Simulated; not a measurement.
Reaction (ligand exchange at the Si–N bond): `[CH3][GeH2][SiH2]N` + PH₃ → `[CH3][GeH2][SiH2]P` + NH₃

Gas-phase electronic energies from the program, PBE0-D4/def2-TZVP geometries. CCSD(T)/CBS adds triple-zeta CCSD(T) − MP2 to the extrapolated MP2 energy (def2 sets, frozen cores). This one scheme is used for every species. DFT in def2-TZVPP. B3LYP here is the variant with VWN-RPA as its local correlation; programs differ in this. For Ge outer-core shells are correlated without core-valence functions, which leaves a few kJ/mol of doubt a bond. Scalar relativity is left out up to krypton. Each species was taken in one conformer, which may not be the lowest.

| level | ΔE (kJ/mol) | difference from CCSD(T)/CBS |
| --- | --- | --- |
| r2SCAN-D4 | 9.2 | -1.2 |
| PBE0-D4 | 2.8 | -7.6 |
| ωB97X-V | 13.9 | 3.5 |
| ωB97M-V | 15.6 | 5.2 |
| PBE | 3.9 | -6.5 |
| B3LYP | 19.7 | 9.3 |
| CCSD/def2-TZVPP | 15.9 | 5.5 |
| MP2/def2-QZVPP | 11.1 | 0.7 |
| MP2/CBS(def2) | 9.9 | -0.5 |
| CCSD/CBS(def2) | 13.8 | 3.4 |
| CCSD(T)/CBS | 10.4 | 0 |

Largest T1 diagnostic among the species: 0.013.

In def2-TZVPP, CCSD(T) changes the Hartree–Fock value by −17.7 kJ/mol (the triples alone add −3.4 kJ/mol) and MP2 changes it by −18.2 kJ/mol. The D4 term adds −5.7 kJ/mol with B3LYP and −3.2 kJ/mol with PBE0; it sums over pairs of atoms, weighted by their polarisabilities, and B3LYP, whose exchange is more repulsive, gets the larger term.

CCSD(T)/CBS has its own doubt, a few kJ/mol and more with outer-core shells, so smaller differences from it don't rank the levels.

Wall times of runs on species here (4 to 13 atoms): PBE0-D4/def2-TZVPP single point (4 runs), 0.46 to 23 s each on 2 to 4 threads; wB97X-V/def2-TZVPP single point (4 runs), 1.9 to 44 s each on 2 to 4 threads; CCSD(T)/def2-QZVPP single point (2 runs), 10 s each on 2 threads; CCSD(T)/def2-TZVPP single point (4 runs), 1 s to 13 min each on 2 to 4 threads. They ran on various AMD EPYC and Intel Xeon processors (where recorded). Some hosts were shared, so the times are rough. The program was a development build.
